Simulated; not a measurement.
Reactions of C$_{3}$H$_{5}$B (`BCC#C`).

Gas-phase electronic energies from the program, PBE0-D4/def2-TZVP geometries. CBS: MP2 limit from def2 TZ/QZ plus the TZ coupled-cluster correction, frozen cores. This one scheme is used for every species. def2 core potentials past Kr. For Se, Te outer-core shells are correlated without core-valence functions, which leaves a few kJ/mol of doubt a bond. Scalar relativity is left out up to krypton. One conformer a species, not always the lowest.

Q: Order these by ΔE at CCSD(T)/CBS, lowest first. (Estimate.)
A. `BCC#C` + H₂Te → `C#CC[TeH]` + BH₃
B. `BCC#C` + `[SiH3][SiH2][SeH]` → `B[Se][SiH2][SiH3]` + `C#CC`
C. `BCC#C` + H₂S → `C#CS` + `BC`
D. `BCC#C` + `C[SiH2]SS` → `C#CSS[SiH2]C` + `BC`

A: B (-0.95 eV), D (+0.11 eV), C (+0.21 eV), A (+0.45 eV).

Largest T1 diagnostic: 0.014, for `B[Se][SiH2][SiH3]`.

Wall times of runs on species here: PBE0-D4/def2-TZVP vibrational analysis (11 runs), 1.5 s to 3.6 min each. They ran on 2 to 4 threads of various Arm Neoverse and Intel Xeon processors (where recorded). Some shared hosts; development build.
